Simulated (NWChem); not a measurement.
```csv
,SMILES,formula,geometry optimised at
A,[CH3][Zn][Cl],CH3ClZn,PBE0/def2-SVP
B,[Cl][BiH][Cl],BiHCl2,PBE0/def2-SVP
C,[SiH2](F)[SeH],SiH3SeF,B3LYP/6-31G* (spherical d)
D,[CH3][Ag]<-[PH3],CH6AgP,PBE-D3(BJ)/def2-SVP
```

Task: Rank by dipole moment, lowest first, as NWChem gives it at M06-L/def2-SVP; def2 core potentials past Kr. Flexible species stand in one conformer each, which need not be the lowest.

Result: C (1.22 D), A (2.57 D), B (4.39 D), D (5.30 D)
